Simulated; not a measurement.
C3H11BSi can be A, `C[SiH2]B(C)C`, or B, `BC[SiH2]CC`.

Gas-phase electronic energies from the program, PBE0-D4/def2-TZVP geometries. CCSD(T)/CBS is the MP2 limit (def2-TZVPP, def2-QZVPP) plus CCSD(T) − MP2 in def2-TZVPP, frozen cores. DFT in def2-TZVPP. B3LYP here is the variant with VWN-RPA as its local correlation; programs differ in this. Each species was taken in one conformer, which may not be the lowest.

(1) Which isomer does CCSD(T)/CBS put lower? Give the gap. (An estimate is asked.)

(2) Give E(B) − E(A) in kJ/mol with HF/def2-TZVPP, B2PLYP, B3LYP, MP2/def2-TZVPP, PBE0-D4, B3LYP-D4, PBE-D4. (Best estimate.)

Largest T1 diagnostic: 0.011.

Results:

(1) The calculation gave: A, by 22.8 kJ/mol.

(2) The calculation gave: HF/def2-TZVPP 19.0, B2PLYP 25.1, B3LYP 30.9, MP2/def2-TZVPP 16.2, PBE0-D4 31.6, B3LYP-D4 27.3, PBE-D4 35.7. None reverses the order clearly.

The D4 term adds −3.6 kJ/mol with B3LYP and −1.8 kJ/mol with PBE0; it sums over pairs of atoms, weighted by their polarisabilities, and B3LYP, whose exchange is more repulsive, gets the larger term. From PBE to PBE0 (25 % exact exchange), in def2-TZVPP and without D4, E(B) − E(A) moves by −4.5 kJ/mol.

Wall times of runs on species here (16 atoms): PBE-D4/def2-TZVPP single point (2 runs), 3 to 4.3 s each; CCSD(T)/def2-TZVPP single point (2 runs), 16 to 21 min each. They ran on 4 threads of Arm Neoverse V1 or Arm Neoverse V2. The hosts were shared, so the times are rough. The program was a development build.
